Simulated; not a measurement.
Reactions of `NB(Cl)CF`.

Calculated with an electronic-structure code (gas phase, PBE0-D4/def2-TZVP geometries, no zero-point term in ΔE). CBS: MP2 limit from def2 TZ/QZ plus the TZ coupled-cluster correction, frozen cores. This one scheme is used for every species. DFT in def2-TZVPP. B3LYP here is the variant with VWN-RPA as its local correlation; programs differ in this. For Ga outer-core shells are correlated without core-valence functions, which leaves a few kJ/mol of doubt a bond. Scalar relativity is left out up to krypton. One conformer a species, not always the lowest.

| reaction | CCSD(T)/CBS(def2) (kcal/mol) |
| --- | --- |
| `NB(Cl)CF` + H₂O → `NB(O)CF` + HCl | -7.9 |
| `NB(Cl)CF` + `[GaH3]` → `FC[B](Cl)[GaH2]` + NH₃ | ? |
| `NB(Cl)CF` + H₂S → `NB(S)Cl` + `CF` | -15.4 |
| `NB(Cl)CF` + `O[SiH2]F` → `FCO[SiH2]F` + `NBCl` | 9.9 |
| `NB(Cl)CF` + `O[SiH3]` → `NB(Cl)O[SiH3]` + `CF` | -29.3 |
| `NB(Cl)CF` + `OC(O)(F)O[SiH3]` → `FCB(Cl)O[SiH3]` + `NC(O)(O)F` | ? |

(1) Fill in the missing values. (Best estimate.)

Largest T1 diagnostic: 0.013, for `FC[B](Cl)[GaH2]`.

Results:

(1) Computed: `NB(Cl)CF` + `[GaH3]` → `FC[B](Cl)[GaH2]` + NH₃: +28.8 kcal/mol; `NB(Cl)CF` + `OC(O)(F)O[SiH3]` → `FCB(Cl)O[SiH3]` + `NC(O)(O)F`: -6.1 kcal/mol.

Wall-clock times of runs on species here (2 to 11 atoms): PBE0-D4/def2-TZVPP single point (18 runs), 0.2 to 6.5 s each; PBE0-D4/def2-TZVP vibrational analysis (15 runs), 0.8 s to 5.1 min each. They ran on 2 to 4 threads of various AMD EPYC, Arm Neoverse and Intel Xeon processors (where recorded). Some hosts were shared, and the program was a development build.
